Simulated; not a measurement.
Values are calculated unless marked as measured or tabulated.
Cu2+, 27 electrons, occupied as [Ar] 3d8.75 4p0.25 (fractional occupations, a model configuration).

Level of theory: scalar-relativistic Kohn-Sham, MS2 meta-GGA, spin-polarised, spherical densities, finite nucleus; open shells are filled with parallel spins first; meta-GGA in the generalised Kohn-Sham scheme; Fermi nuclear charge, rms radius 3.8823 fm (a radial shooting solver on a logarithmic mesh with Libxc functionals).

Energy parts (Ry):
part                       energy
total                 -3307.41187
kinetic                3356.78776
electron-nucleus      -7909.57884
Hartree                1379.05630
exchange-correlation   -133.67708

Orbitals (lengths in bohr, moments of r in powers of bohr; <r^-3> diverges for s and p1/2):
\begin{tabular}{lrrrrrr}
orbital & occ. & eigenvalue (Ry) & <r> & <r^-3> & <1/r> & <r^4> \\ \hline
1s up & 1 & -653.8742 & 0.05209 & - & 29.17 & 0.00003434 \\
1s down & 1 & -653.8721 & 0.05209 & - & 29.17 & 0.00003434 \\
2s up & 1 & -80.76628 & 0.2346 & - & 6.345 & 0.007335 \\
2s down & 1 & -80.72559 & 0.2344 & - & 6.349 & 0.007316 \\
2p up & 3 & -69.72828 & 0.2065 & 704.3 & 6.206 & 0.005527 \\
2p down & 3 & -69.68960 & 0.2063 & 704.9 & 6.208 & 0.005510 \\
3s up & 1 & -10.78123 & 0.7065 & - & 2.003 & 0.5350 \\
3s down & 1 & -10.65502 & 0.7075 & - & 2.000 & 0.5385 \\
3p up & 3 & -7.51213 & 0.7416 & 89.71 & 1.852 & 0.7335 \\
3p down & 3 & -7.38599 & 0.7432 & 89.16 & 1.847 & 0.7418 \\
3d up & 5 & -2.37207 & 0.9025 & 8.480 & 1.477 & 2.859 \\
3d down & 3.75 & -2.25230 & 0.9133 & 8.354 & 1.465 & 3.046 \\
4p up & 0.25 & -1.17916 & 2.741 & 5.774 & 0.4661 & 117.6 \\
4p down & 0 & -1.11939 & 2.738 & 5.761 & 0.4661 & 117.0 \\
\end{tabular}

The highest occupied level is 4p up at -16.043 eV. Spin moment in Bohr magnetons: 1.5.

Time and hardware: the run behind this took 0.19 s of wall time on one thread (processor not recorded).
